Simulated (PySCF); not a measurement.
The PySCF input:
```python
from pyscf import gto, scf, cc

mol = gto.M(
    atom='''
C     0.01269615    0.41171885   -0.01137087
C     1.19873388   -0.11100266   -0.02785296
F    -1.19104254   -0.12604551    0.03401395
H     1.37985501   -1.18518672   -0.00369633
H     2.07094770    0.51529918   -0.06708620
''',
    basis='aug-cc-pvdz',
    spin=1,
    verbose=4,
    max_memory=1800,
)

mf = scf.UHF(mol)
mf.kernel()

mycc = cc.CCSD(mf, frozen=3)
mycc.kernel()
print('E(CCSD) = %.10f' % mycc.e_tot)
```

**Question.** Estimate the SCF-reference <S^2> that CCSD/aug-cc-pVDZ (PySCF) returns for this input.

**Answer.** 0.909

**Question.** What is the computed total energy (CCSD/aug-cc-pVDZ)?

**Answer.** -176.7279 Eh

**Question.** Estimate the number of basis functions that CCSD/aug-cc-pVDZ returns for this input.

**Answer.** 87

These values belong to the state on which the SCF converged, which isn't shown to be the lowest.

**Question.** Roughly what does it cost on one core?

**Answer.** around 25 core-seconds (rough).
